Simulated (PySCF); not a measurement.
Method: PBE-D3(BJ)/def2-TZVP // PBE0-D3(BJ)/def2-SVP run with PySCF. All species are isolated molecules in the gas phase. One relaxed conformer stands for a flexible species; it need not be the lowest. 

Reference species: [Ga(CH3)3(NH3)] (neutral, multiplicity 1).

```
Quantity                  Value
----------------------  -------
HOMO–LUMO gap           4.67 eV
S1 oscillator strength    0.008
```

Changed species: [Ga(CH3)3(pyridine)] (adduct with pyridine; the reference has adduct with NH3).

Question: Predict the effect on the HOMO–LUMO gap and S1 oscillator strength.

Answer: the HOMO–LUMO gap decreases by 2.04 eV, to 2.63 eV; the S1 oscillator strength is nearly the same.
